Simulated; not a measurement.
Reaction (formal exchange of groups at a C–C bond): `CC(=N)C[SiH3]` + `C#CC` → `CC#CC[SiH3]` + `CC=N`

Isolated molecules relaxed with PBE0-D4/def2-TZVP; ΔE leaves out vibrations. CBS: MP2 limit from def2 TZ/QZ plus the TZ coupled-cluster correction, frozen cores. This one scheme is used for every species. DFT in def2-TZVPP. B3LYP here is the variant with VWN-RPA as its local correlation; programs differ in this. Each species was taken in one conformer, which may not be the lowest.

Task: Is it downhill or uphill in electronic energy at CCSD(T)/CBS, and by how much? (An estimate is asked.)

Result: Computed: Uphill: ΔE = +6.5 kJ/mol.

Task: What do these levels give: B3LYP-D4, ωB97M-V, B2PLYP, PBE0, B3LYP, MP2/def2-TZVPP, SCS-MP2/def2-TZVPP, CCSD/def2-TZVPP, CCSD(T)/def2-TZVPP, MP2/def2-QZVPP, SCS-MP2/def2-QZVPP, MP2/CBS(def2)? (Best estimate.)

Result: Computed: B3LYP-D4 1.4, ωB97M-V 5.3, B2PLYP -0.2, PBE0 -3.1, B3LYP -4.8, MP2/def2-TZVPP 5.5, SCS-MP2/def2-TZVPP 3.3, CCSD/def2-TZVPP 3.9, CCSD(T)/def2-TZVPP 5.5, MP2/def2-QZVPP 6.2, SCS-MP2/def2-QZVPP 3.9, MP2/CBS(def2) 6.5 kJ/mol.

Largest T1 diagnostic among the species: 0.012.

The D4 term adds +6.2 kJ/mol with B3LYP and +3.4 kJ/mol with PBE0; it sums over pairs of atoms, weighted by their polarisabilities, and B3LYP, whose exchange is more repulsive, gets the larger term. In def2-TZVPP, CCSD(T) changes the Hartree–Fock value by +9.3 kJ/mol (the triples alone add +1.6 kJ/mol) and MP2 changes it by +9.4 kJ/mol.

Wall-clock times of runs on species here (7 to 14 atoms): PBE0-D4/def2-TZVPP single point (4 runs), 0.75 to 5.5 s each; B3LYP-D4/def2-TZVPP single point (4 runs), 0.95 to 8.5 s each; MP2/def2-QZVPP single point (3 runs), 6.5 to 54 s each; CCSD(T)/def2-TZVPP single point (4 runs), 7 s to 5.3 min each. They ran on 2 to 4 threads of Arm Neoverse V1 (where recorded). Some hosts were shared with other jobs. The program was a development build.
